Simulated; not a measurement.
# Nudged elastic band run: BBrH4O

Input file:

```yaml
crystal:
  periodic: [false, false, false]
  atoms:
    - { symbol: B, position_ang: [-0.126529, -0.49354, -0.028896] }
    - { symbol: O, position_ang: [-0.477504, 0.193707, 1.082601] }
    - { symbol: H, position_ang: [-1.125081, -0.252738, 1.639963] }
    - { symbol: H, position_ang: [0.6823, 0.028301, -0.755238] }
    - { symbol: H, position_ang: [-0.618989, -1.578095, -0.250607] }
    - { symbol: Br, position_ang: [0.720785, 3.228795, 1.882227] }
    - { symbol: H, position_ang: [0.193316, 1.92927, 1.56975] }
basis:
  gaussian: { orbitals: def2-SVP }
hamiltonian:
  xc: pbe0
  dispersion: d4
neb:
  order_check: false
  images: 9
  f_tol: 0.05
  max_iterations: 60
  final_atoms:
    - { symbol: B, position_ang: [-0.00083922, 0.3588323, 0.05843351] }
    - { symbol: O, position_ang: [-0.15411733, -0.11347446, 1.61409998] }
    - { symbol: H, position_ang: [-1.03025705, 0.17909526, 1.91448515] }
    - { symbol: H, position_ang: [1.13473094, 0.06377582, -0.23029257] }
    - { symbol: H, position_ang: [-0.90940731, -0.19837723, -0.51113977] }
    - { symbol: Br, position_ang: [-0.26997481, 2.35222765, 0.16353832] }
    - { symbol: H, position_ang: [0.47816278, 0.41362065, 2.13067539] }
  initial_path:
    images:
      - { positions_ang: [[-0.126529, -0.49354, -0.028896], [-0.477504, 0.193707, 1.082601], [-1.125081, -0.252738, 1.639963], [0.6823, 0.028301, -0.755238], [-0.618989, -1.578095, -0.250607], [0.720785, 3.228795, 1.882227], [0.193316, 1.92927, 1.56975]] }
      - { positions_ang: [[-0.0873892, -0.40720414, -0.01215629], [-0.40355344, 0.17299755, 1.22593606], [-1.10989037, -0.23428509, 1.72511943], [0.77668322, -0.0001455, -0.69037283], [-0.67444186, -1.28499129, -0.32828258], [0.6006571, 3.02535928, 1.62704559], [0.14623256, 1.7839692, 1.59251063]] }
      - { positions_ang: [[-0.04824941, -0.32086828, 0.00458342], [-0.32960289, 0.1522881, 1.36927112], [-1.09469975, -0.21583218, 1.81027585], [0.87106645, -0.028592, -0.62550765], [-0.72989472, -0.99188759, -0.40595817], [0.4805292, 2.82192355, 1.37186418], [0.09914912, 1.6386684, 1.61527125]] }
      - { positions_ang: [[-0.00910961, -0.23453242, 0.02132313], [-0.25565233, 0.13157865, 1.51260618], [-1.07950912, -0.19737927, 1.89543228], [0.96544967, -0.0570385, -0.56064248], [-0.78534759, -0.69878388, -0.48363375], [0.3604013, 2.61848783, 1.11668277], [0.05206568, 1.4933676, 1.63803188]] }
      - { positions_ang: [[0.03003018, -0.14819657, 0.03806284], [-0.18170178, 0.1108692, 1.65594124], [-1.06431849, -0.17892636, 1.9805887], [1.0598329, -0.085485, -0.49577731], [-0.84080045, -0.40568018, -0.56130933], [0.24027341, 2.41505211, 0.86150136], [0.00498224, 1.3480668, 1.6607925]] }
      - { positions_ang: [[0.06916998, -0.06186071, 0.05480255], [-0.10775122, 0.09015975, 1.7992763], [-1.04912787, -0.16047345, 2.06574513], [1.15421612, -0.1139315, -0.43091213], [-0.89625331, -0.11257647, -0.63898492], [0.12014551, 2.21161638, 0.60631995], [-0.04210121, 1.202766, 1.68355313]] }
      - { positions_ang: [[0.05516814, 0.02227789, 0.05552874], [-0.11702444, 0.0494329, 1.76224103], [-1.0453537, -0.09255971, 2.03549313], [1.15031908, -0.07839004, -0.39078822], [-0.89888411, -0.12973662, -0.61341589], [0.04212144, 2.23973864, 0.51776362], [0.06195159, 1.04493693, 1.77297758]] }
      - { positions_ang: [[0.0411663, 0.1064165, 0.05625493], [-0.12629767, 0.00870606, 1.72520577], [-1.04157954, -0.02464596, 2.00524114], [1.14642205, -0.04284857, -0.35066431], [-0.90151491, -0.14689678, -0.58784686], [-0.03590262, 2.26786089, 0.42920729], [0.16600439, 0.88710786, 1.86240203]] }
      - { positions_ang: [[0.02716446, 0.1905551, 0.05698112], [-0.13557089, -0.03202078, 1.68817051], [-1.03780538, 0.04326778, 1.97498914], [1.14252501, -0.00730711, -0.3105404], [-0.90414571, -0.16405693, -0.56227783], [-0.11392668, 2.29598315, 0.34065097], [0.27005718, 0.72927879, 1.95182648]] }
      - { positions_ang: [[0.01316262, 0.2746937, 0.05770731], [-0.14484411, -0.07274762, 1.65113524], [-1.03403121, 0.11118152, 1.94473715], [1.13862797, 0.02823436, -0.27041648], [-0.90677651, -0.18121708, -0.5367088], [-0.19195075, 2.3241054, 0.25209464], [0.37410998, 0.57144972, 2.04125093]] }
      - { positions_ang: [[-0.00083922, 0.3588323, 0.05843351], [-0.15411733, -0.11347446, 1.61409998], [-1.03025705, 0.17909526, 1.91448515], [1.13473094, 0.06377582, -0.23029257], [-0.90940731, -0.19837723, -0.51113977], [-0.26997481, 2.35222765, 0.16353832], [0.47816278, 0.41362065, 2.13067539]] }
```

Command:

```bash
$ dft run input.yaml --threads 2 --pin off --max-ram 3072MiB --backend cpu --events-out ev --progress --plain --runs-dir out
```

Output, in part (warnings, iteration lines, the closing report on the highest movable image, with atoms numbered from 0):

```
NEB end point (image 0): max|allowed force component| = 1.769e-2 eV/Å (the criterion of neb.relax_end_points is 1.000e-2)
NEB end point (image 10): max|allowed force component| = 1.805e-2 eV/Å (the criterion of neb.relax_end_points is 1.000e-2)
NEB iter   1: max|band force component| = 7.510e0 eV/Å  barrier→ = 2.5803 eV  barrier← = 2.5677 eV  Δτ_max = 0.1969 Å  (254 SCF iters)
NEB iter   2: max|band force component| = 3.089e0 eV/Å  barrier→ = 1.0997 eV  barrier← = 1.0871 eV  Δτ_max = 0.1975 Å  (259 SCF iters)
NEB iter   3: max|band force component| = 1.060e0 eV/Å  barrier→ = 0.9143 eV  barrier← = 0.9017 eV  Δτ_max = 0.1948 Å  (260 SCF iters)
NEB iter   4: max|band force component| = 1.475e0 eV/Å  barrier→ = 0.8975 eV  barrier← = 0.8849 eV  Δτ_max = 0.0982 Å  (261 SCF iters)
NEB iter   5: max|band force component| = 1.377e0 eV/Å  barrier→ = 0.9591 eV  barrier← = 0.9465 eV  Δτ_max = 0.0739 Å  (259 SCF iters)
NEB iter   6: max|band force component| = 1.152e0 eV/Å  barrier→ = 0.9580 eV  barrier← = 0.9454 eV  Δτ_max = 0.0996 Å  (258 SCF iters)
NEB iter   7: max|band force component| = 1.239e0 eV/Å  barrier→ = 0.9036 eV  barrier← = 0.8910 eV  Δτ_max = 0.0493 Å  (244 SCF iters)
NEB iter   8: max|band force component| = 6.022e-1 eV/Å  barrier→ = 0.8250 eV  barrier← = 0.8124 eV  Δτ_max = 0.0991 Å  (245 SCF iters)
NEB iter   9: max|band force component| = 7.422e-1 eV/Å  barrier→ = 0.6997 eV  barrier← = 0.6871 eV  Δτ_max = 0.0495 Å  (250 SCF iters)
NEB iter  10: max|band force component| = 5.540e-1 eV/Å  barrier→ = 0.6493 eV  barrier← = 0.6367 eV  CI = image 6  Δτ_max = 0.0497 Å  (251 SCF iters)
NEB iter  11: max|band force component| = 6.940e-1 eV/Å  barrier→ = 0.7020 eV  barrier← = 0.6894 eV  CI = image 6  Δτ_max = 0.0498 Å  (251 SCF iters)
NEB iter  12: max|band force component| = 4.077e-1 eV/Å  barrier→ = 0.7470 eV  barrier← = 0.7344 eV  CI = image 6  Δτ_max = 0.0990 Å  (251 SCF iters)
NEB iter  13: max|band force component| = 2.065e-1 eV/Å  barrier→ = 0.7535 eV  barrier← = 0.7409 eV  CI = image 6  Δτ_max = 0.0332 Å  (250 SCF iters)
NEB iter  14: max|band force component| = 8.466e-2 eV/Å  barrier→ = 0.7508 eV  barrier← = 0.7382 eV  CI = image 6  Δτ_max = 0.0143 Å  (232 SCF iters)
NEB iter  15: max|band force component| = 5.499e-2 eV/Å  barrier→ = 0.7498 eV  barrier← = 0.7372 eV  CI = image 6  Δτ_max = 0.0389 Å  (207 SCF iters)
NEB iter  16: max|band force component| = 1.016e-1 eV/Å  barrier→ = 0.7497 eV  barrier← = 0.7371 eV  CI = image 6  Δτ_max = 0.0195 Å  (220 SCF iters)
NEB iter  17: max|band force component| = 2.152e-2 eV/Å  barrier→ = 0.7497 eV  barrier← = 0.7371 eV  CI = image 6  Δτ_max = 0.0000 Å  (428 SCF iters)
Total energy: -72813.14028356 eV, -2675.8335509017 hartree
Atom 0 at     0.023460     0.029037     0.176885 Å, force     0.007533    -0.000000    -0.001565 eV/Å
Atom 1 at    -0.093870    -0.085268     1.636707 Å, force    -0.006994     0.001589    -0.003261 eV/Å
Atom 2 at    -1.009951    -0.237143     1.903831 Å, force     0.001931    -0.002170     0.002823 eV/Å
Atom 3 at     1.132467    -0.143812    -0.245488 Å, force    -0.000492    -0.001115     0.001241 eV/Å
Atom 4 at    -0.977798    -0.156774    -0.466301 Å, force    -0.003146     0.000521     0.000105 eV/Å
Atom 5 at     0.116766     2.439222     0.529557 Å, force    -0.001566     0.001225    -0.000888 eV/Å
Atom 6 at     0.057224     1.210438     1.604610 Å, force     0.002733    -0.000050     0.001545 eV/Å
Dipole moment:    -0.346557    -0.327397     0.339162 e Å
```

The run converged. A vibrational analysis at the climbing image gives one clearly imaginary mode, 1005i cm⁻¹: a first-order saddle point. The orbitals stay closed-shell, which can raise the energy where a bond breaks towards radicals; this wasn't checked here.

Final band (atoms are numbered from 1 in the order of the input):

```tsv
image	path coordinate (Å)	energy (kcal/mol)	Br6–H7 (Å)	B1–Br6 (Å)	O2–H7 (Å)
0	0.00	0.0	1.44	4.27	1.92
1	0.54	0.2	1.44	4.15	1.93
2	1.07	0.7	1.43	3.97	1.98
3	1.61	1.5	1.43	3.73	2.07
4	2.14	2.5	1.43	3.38	2.11
5	2.68	6.4	1.45	2.89	1.83
6	3.21	17.3	1.63	2.44	1.30
7	3.61	6.6	1.97	2.16	1.03
8	4.01	1.1	2.42	2.03	0.98
9	4.42	0.5	2.66	2.02	0.97
10	4.82	0.3	2.86	2.01	0.97
```

Run time: 3.7 min on 2 threads of Arm Neoverse V1, with other jobs on the host, peak memory 0.16 GiB.
